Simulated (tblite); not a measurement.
Q: What does the GFN2-xTB structure of `C[S@@](=O)c1cscc1O` look like in three dimensions?

A: 
```xyz
15
C5H6O2S2 angstrom
C     -2.2120   -0.0669   -0.4029
S     -1.2614    0.5479    1.0583
O     -1.1875   -0.6037    1.9806
C      0.3300    0.5340    0.1995
C      0.7994    1.5601   -0.5573
S      2.3416    1.2114   -1.2208
C      2.3707   -0.3283   -0.4556
C      1.2413   -0.5643    0.2744
O      1.0191   -1.6970    0.9597
H     -3.2397   -0.2185   -0.0894
H     -2.1600    0.6864   -1.1799
H     -1.7855   -1.0044   -0.7431
H      0.3237    2.4976   -0.7635
H      3.2113   -0.9785   -0.5796
H      0.2047   -1.5679    1.4976
```

Any rigid rotation of these coordinates is as good. Atoms count from 1 in this order. The 5-membered ring C4–C5–S6–C7–C8 has internal angles of 91.4° to 112.9°; it is planar, 0.00 Å rms from its mean plane, widest ring torsion 1°. H15 on O9 lies 1.76 Å from O3, 5 bonds away (angle at H 151°; Bondi radii sum to 2.72 Å): the geometry of an intramolecular hydrogen bond. The 3 C–C bonds span 1.359 Å (C4–C5, aromatic) to 1.429 Å (C4–C8, aromatic), a spread of 0.070 Å. The 4 C–S bonds span 1.715 Å (C5–S6, aromatic) to 1.848 Å (C1–S2, drawn single), a spread of 0.133 Å.

Bonds between heavy atoms (Å): C1–S2 1.848, S2=O3 1.477, S2–C4 1.808, C4–C5 1.359, C5–S6 1.715, S6–C7 1.720, C7–C8 1.365, C8–O9 1.342, C4–C8 1.429.

Structure optimised with GFN2-xTB, isolated species.

Point group: C1 (no symmetry element, even within 0.4 Å). Its GFN2-xTB frequencies are all real (lowest 37 cm⁻¹). The numbers are those of one conformer (C1–S2–C4–C5 86°, C7–C8–O9–H 172°). 3 starts were optimised and ended at 0.00, 0.00 and 5.15 kcal/mol (GFN2-xTB); the lowest of these is shown.

The numbers are calculated, not measured.

Wall-clock times with 15 atoms in the input: GFN2-xTB geometry optimisation, 0.39 s; GFN2-xTB harmonic vibrations run, 0.41 s. They ran on one thread of AMD EPYC 9R45. Each time covers all that its run computed. The hosts were shared with other jobs, which can slow a run.
